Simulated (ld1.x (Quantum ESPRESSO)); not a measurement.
## Logarithmic derivatives: W (Z = 74), PAW

| Item | Value |
| --- | --- |
| Element | tungsten (W) |
| Generator | ld1.x (Quantum ESPRESSO) 7.5 |
| Type | PAW |
| Functional | LDA (PZ) |
| Relativity | fully relativistic |
| Frozen core | [Xe] 4f14 |
| Valence charge | 6 |
| Reference configuration | 5d3 6s0 6p0 (charge +3) |
| Partial waves | 6s (bound, empty): rcut 2.25, rcutus 2.85 bohr; 6s channel at -0.9 Ry: rcut 2.25, rcutus 2.85 bohr; 6p (bound, empty): rcut 2.30, rcutus 2.60 bohr; 6p channel at -0.7 Ry: rcut 2.30, rcutus 2.60 bohr; 5d (bound): rcut 1.65, rcutus 1.95 bohr; 5d channel at -1.9 Ry: rcut 1.65, rcutus 1.95 bohr |
| Local potential | all-electron potential smoothed inside 2.60 bohr (lloc = -2) |
| Core correction | Bessel-smoothed model core, default radius (core density twice the valence density) |
| Augmentation charge | PSQ, radius 1.20 bohr |

Open shells are filled in proportion to 2j + 1 (rel_dist='average').

The phase is arctan(r·u′/u) with u = r·R(r), unwrapped; energies in Ry, scanned from -4 to 5 Ry. A pole is an energy at which the radial function vanishes at the test radius. The pseudo phase is shifted by a multiple of π to meet the all-electron one at the reference energy, and phase errors are pseudo minus all-electron; the curves can meet again beyond the range given. Levels narrower than the energy grid can be missing from the lists of poles.

A narrow feature of the pseudo curve, probably an extra level, lies near -1.34 Ry in the p3/2 channel; the grid steps over it, so the window and error are not given (n/a).

| channel | radius (bohr) | reference energy (Ry) | poles, all-electron | poles, pseudo | unbroken range about the reference energy with phases within 0.05 rad | phase error 1 Ry above the reference energy (rad) |
| --- | --- | --- | --- | --- | --- | --- |
| s | 3.09 | -2.10 | -1.10 | -1.10, 2.42 | below 1.2 | -0.000 |
| p1/2 | 3.09 | -1.62 | -0.13 | -0.13, 1.81 | below 1.1 | -0.000 |
| p3/2 | 3.09 | -1.51 | 0.29 | 0.31 | n/a | n/a |
| d3/2 | 3.09 | -2.35 | -2.16, 2.33 | -2.16, 2.35 | below 4.8 | -0.000 |
| d5/2 | 3.09 | -2.28 | -2.07, 2.45 | -2.07, 2.47 | below 5.0 | +0.000 |

The ghost test of this file was not conclusive.

Phases in the p3/2 channel:

```
E (Ry)  all-electron  pseudo
 -4.00         1.345   1.336
 -3.52         1.307   1.301
 -3.04         1.251   1.246
 -2.56         1.148   1.143
 -2.08         0.895   0.891
 -1.60        -0.036  -0.036
 -1.12        -1.094  -1.093
 -0.64        -1.387  -1.387
 -0.16        -1.505  -1.504
  0.32        -1.575  -1.572
  0.80        -1.627  -1.622
  1.28        -1.677  -1.665
  1.76        -1.734  -1.711
  2.24        -1.819  -1.768
  2.72        -1.988  -1.851
  3.20        -2.529  -2.007
  3.68        -3.867  -2.407
  4.16        -4.352  -3.478
  4.64        -4.506  -4.176
```

Run time: the run behind this took 1.7 s of wall time on one thread (processor not recorded).
